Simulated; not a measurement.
Correlation energies from several functionals, in hartree. Species: Sb [Kr] 4d10 5s2 5p3; B4+ 1s1; N [He] 2s2 2p3; Zr4+ [Kr]; Po4+ [Hg]. All-electron calculation, non-relativistic Kohn-Sham, exchange-only PBE, spin-polarised, spherical densities, point nucleus. Program: a radial shooting solver on a logarithmic mesh with Libxc functionals. Every spin shell is full or empty, so the densities are truly spherical. Functionals are evaluated on that one density, not self-consistently.

[
 {"functional": "PW92", "Sb": "-4.8310", "B4+": "-0.040544", "N": "-0.42535", "Zr4+": "-3.4733", "Po4+": "-8.5813"},
 {"functional": "VWN5", "Sb": "-4.8525", "B4+": "-0.040474", "N": "-0.42776", "Zr4+": "-3.4889", "Po4+": "-8.6160"},
 {"functional": "PZ", "Sb": "-4.8279", "B4+": "-0.040750", "N": "-0.41980", "Zr4+": "-3.4716", "Po4+": "-8.5898"},
 {"functional": "Wigner", "Sb": "-2.6477", "B4+": "0", "N": "-0.26684", "Zr4+": "-1.9382", "Po4+": "-4.3596"},
 {"functional": "PBE", "Sb": "-2.6994", "B4+": "-0.0061837", "N": "-0.17732", "Zr4+": "-1.8537", "Po4+": "-5.0405"},
 {"functional": "PBEsol", "Sb": "-3.0555", "B4+": "-0.0086847", "N": "-0.21347", "Zr4+": "-2.1161", "Po4+": "-5.6376"},
 {"functional": "PW91", "Sb": "-2.9164", "B4+": "-0.0083007", "N": "-0.19564", "Zr4+": "-2.0171", "Po4+": "-5.4120"},
 {"functional": "AM05", "Sb": "-4.5028", "B4+": "-0.035387", "N": "-0.37898", "Zr4+": "-3.2169", "Po4+": "-8.0962"},
 {"functional": "OP (B88)", "Sb": "-2.4730", "B4+": "0", "N": "-0.19251", "Zr4+": "-1.7757", "Po4+": "-4.3583"},
 {"functional": "TPSS", "Sb": "-2.6998", "B4+": "0", "N": "-0.18231", "Zr4+": "-1.8571", "Po4+": "-5.0390"},
 {"functional": "SCAN", "Sb": "-2.6981", "B4+": "0", "N": "-0.17997", "Zr4+": "-1.8424", "Po4+": "-5.0645"},
 {"functional": "r2SCAN", "Sb": "-2.7147", "B4+": "0", "N": "-0.18102", "Zr4+": "-1.8590", "Po4+": "-5.0805"},
 {"functional": "B95", "Sb": "-3.2807", "B4+": "0", "N": "-0.18971", "Zr4+": "-2.2730", "Po4+": "-6.3002"},
 {"functional": "Tao-Mo", "Sb": "-2.6061", "B4+": "0", "N": "-0.15112", "Zr4+": "-1.7766", "Po4+": "-4.9328"}
]

Run times: 5 timed runs behind this took 0.09 to 0.4 s of wall time each (median 0.26 s), on one thread (processor not recorded).
